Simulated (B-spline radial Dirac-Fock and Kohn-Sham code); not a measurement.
## X-ray form factors of bohrium in several charge states

These are calculated numbers from a radial atomic solver; the model is configuration-average Dirac-Fock orbitals.

Configurations: Bh⁸³⁺ [Ar] 3d6; Bh⁸⁴⁺ [Ar] 3d5; Bh⁸⁸⁺ [Ar] 3d1; Bh⁸⁹⁺ [Ne] 3s2 3p6; Bh⁹⁰⁺ [Ne] 3s2 3p5. The first column is f₀ of Bh⁸³⁺, the others are differences from it.

| s (Å⁻¹) | Bh⁸³⁺ | Δ Bh⁸⁴⁺ | Δ Bh⁸⁸⁺ | Δ Bh⁸⁹⁺ | Δ Bh⁹⁰⁺ |
| --- | --- | --- | --- | --- | --- |
| 0 | 24.000 | -1.000 | -5.000 | -6.000 | -7.000 |
| 0.1 | 23.983 | -0.999 | -4.995 | -5.994 | -6.992 |
| 0.2 | 23.933 | -0.996 | -4.978 | -5.974 | -6.970 |
| 0.3 | 23.851 | -0.990 | -4.952 | -5.943 | -6.932 |
| 0.4 | 23.736 | -0.982 | -4.914 | -5.898 | -6.879 |
| 0.5 | 23.589 | -0.972 | -4.867 | -5.842 | -6.813 |
| 0.7 | 23.203 | -0.946 | -4.742 | -5.694 | -6.637 |
| 0.9 | 22.703 | -0.913 | -4.582 | -5.502 | -6.411 |
| 1.1 | 22.100 | -0.873 | -4.388 | -5.272 | -6.138 |
| 1.4 | 21.030 | -0.803 | -4.047 | -4.867 | -5.658 |
